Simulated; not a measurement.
Reaction (formal exchange of groups at a Zn–C bond): `[BH2][Zn][CH2]C` + `N#CO[SiH3]` → `[BH2][Zn][SiH3]` + `CCOC#N`

Isolated molecules relaxed with PBE0-D4/def2-TZVP; ΔE leaves out vibrations. CCSD(T)/CBS adds triple-zeta CCSD(T) − MP2 to the extrapolated MP2 energy (def2 sets, frozen cores). Functionals use def2-TZVPP. Scalar relativity is left out up to krypton. One conformer a species, not always the lowest.

| level | ΔE (kJ/mol) |
| --- | --- |
| PBE | 76.6 |
| SCS-MP2/def2-TZVPP | 110.8 |

**Question.** What does CCSD(T)/CBS give? (An estimate is asked.)

**Answer.** Computed: +98.9 kJ/mol. The listed levels differ from it by -22.3, 11.9 kJ/mol.

Largest T1 diagnostic among the species: 0.014.

From PBE to PBE0 (25 % exact exchange), in def2-TZVPP and without D4, ΔE moves by +3.6 kJ/mol. In def2-TZVPP, CCSD(T) changes the Hartree–Fock value by +4.6 kJ/mol (the triples alone add −0.7 kJ/mol) and MP2 by +20.9 kJ/mol.

Wall-clock times of runs on species here: PBE0-D4/def2-TZVP vibrational analysis (3 runs), 64 s to 1.9 min each. They ran on 2 threads of AMD EPYC 9R45 or Arm Neoverse V1. Shared hosts; development build.
